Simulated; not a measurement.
The numbers below are computed, except where a source is named.
The curium ion Cm10+, 86 electrons, occupied as [Hg] 5f4 6p2. Code: a radial shooting solver on a logarithmic mesh with Libxc functionals. Model: Dirac Kohn-Sham, LB94 model potential, spin-unpolarised, spherical densities, finite nucleus; open shells fill j = l - 1/2 first; Fermi nuclear charge, rms radius 5.8153 fm.

Unscreened Slater integrals over Kohn-Sham orbitals (eV). Large and small components are both included. Empty in this configuration: 6p3/2.

\begin{tabular}{lr}
integral & value \\ \hline
F0(5f5/2,5f5/2) & 24.363 \\
F2(5f5/2,5f5/2) & 12.571 \\
F4(5f5/2,5f5/2) & 8.3783 \\
F0(5f5/2,6p1/2) & 20.502 \\
G2(5f5/2,6p1/2) & 6.2907 \\
F0(5f5/2,6s1/2) & 21.412 \\
G3(5f5/2,6s1/2) & 6.2724 \\
F0(5f5/2,5d5/2) & 26.884 \\
F2(5f5/2,5d5/2) & 13.553 \\
F4(5f5/2,5d5/2) & 8.9837 \\
G1(5f5/2,5d5/2) & 16.630 \\
G3(5f5/2,5d5/2) & 10.410 \\
G5(5f5/2,5d5/2) & 7.4782 \\
F0(5f5/2,6p3/2) & 19.030 \\
F2(5f5/2,6p3/2) & 8.3665 \\
G2(5f5/2,6p3/2) & 4.4391 \\
G4(5f5/2,6p3/2) & 3.5484 \\
F0(6p1/2,6p1/2) & 18.519 \\
F0(6p1/2,6s1/2) & 19.092 \\
G1(6p1/2,6s1/2) & 13.288 \\
F0(6p1/2,5d5/2) & 21.724 \\
G3(6p1/2,5d5/2) & 3.1081 \\
F0(6p1/2,6p3/2) & 17.515 \\
G2(6p1/2,6p3/2) & 9.0439 \\
F0(6s1/2,6s1/2) & 19.748 \\
F0(6s1/2,5d5/2) & 22.838 \\
G2(6s1/2,5d5/2) & 4.2781 \\
F0(6s1/2,6p3/2) & 17.959 \\
G1(6s1/2,6p3/2) & 10.870 \\
F0(5d5/2,5d5/2) & 30.514 \\
F2(5d5/2,5d5/2) & 16.192 \\
F4(5d5/2,5d5/2) & 11.072 \\
F0(5d5/2,6p3/2) & 19.985 \\
F2(5d5/2,6p3/2) & 7.2545 \\
G1(5d5/2,6p3/2) & 2.0831 \\
G3(5d5/2,6p3/2) & 2.0844 \\
F0(6p3/2,6p3/2) & 16.722 \\
F2(6p3/2,6p3/2) & 9.2494 \\
\end{tabular}

The run behind this took 0.25 s (wall time) on one thread (processor not recorded).
